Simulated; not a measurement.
Job for Al(H)3(OMe2) (C2H9AlO), SMILES COC.[AlH3] (of its parts, which are bonded in the computed structure), neutral, multiplicity 1, PBE/def2-SVPD. Coordinates come from a B3LYP-D3(BJ)/def2-SVP optimisation. The structure was generated by enumeration; whether it is a known compound was not checked.

Input:
```yaml
crystal:
  periodic: [false, false, false]
  atoms:
    - {symbol: Al, position_ang: [-1.55138589, -0.02678260, -0.00000000]}
    - {symbol: H, position_ang: [-1.88496363, 0.70901008, 1.37928222]}
    - {symbol: H, position_ang: [-1.88496363, 0.70901009, -1.37928222]}
    - {symbol: H, position_ang: [-1.61889298, -1.62858125, 0.00000000]}
    - {symbol: C, position_ang: [1.16594682, -0.04882345, -1.20111802]}
    - {symbol: O, position_ang: [0.44060446, 0.22661050, -0.00000000]}
    - {symbol: C, position_ang: [1.16594682, -0.04882345, 1.20111802]}
    - {symbol: H, position_ang: [1.40498569, -1.12328426, -1.26748419]}
    - {symbol: H, position_ang: [0.52210745, 0.24400983, -2.03918237]}
    - {symbol: H, position_ang: [2.09322650, 0.54514058, -1.21353872]}
    - {symbol: H, position_ang: [2.09322650, 0.54514058, 1.21353873]}
    - {symbol: H, position_ang: [1.40498568, -1.12328427, 1.26748419]}
    - {symbol: H, position_ang: [0.52210745, 0.24400984, 2.03918237]}
basis:
  gaussian:
    orbitals: def2-SVPD
hamiltonian:
  xc: {name: PBE}
```

It prints:

```
WARN dft: RAYON_NUM_THREADS=1 ignored (pool sized by the plan → 1); use --threads N
Functional definition: PBE
integrals: 0.08 GiB planned
1328 factors; their error is unknown
mean field: 0.62 GiB planned
mean field evaluation 1: about -10843.4129 eV, gradient 5.0e1 eV
mean field evaluation 2: about -10836.5610 eV, gradient 7.6e1 eV
mean field evaluation 4: about -10849.8167 eV, gradient 5.6e0 eV
mean field evaluation 8: about -10849.8747 eV, gradient 2.8e-2 eV
mean field evaluation 16: about -10849.7984 eV, gradient 1.7e-5 eV
mean field -10849.79839958 eV, -398.7227369271 hartree, gradient 1.7e-5 eV, S^2 0.000000; 0 other end points of the search recorded, 0 dependent functions left out
reference -10849.79845133 eV, -398.7227388289 hartree; 21, 21 occupied and 138, 138 virtual orbitals, 1328 factors
Total energy: -10849.79845133 eV, -398.7227388289 hartree
```

The run converged.

Cost: around 2.5 core-seconds (rough).
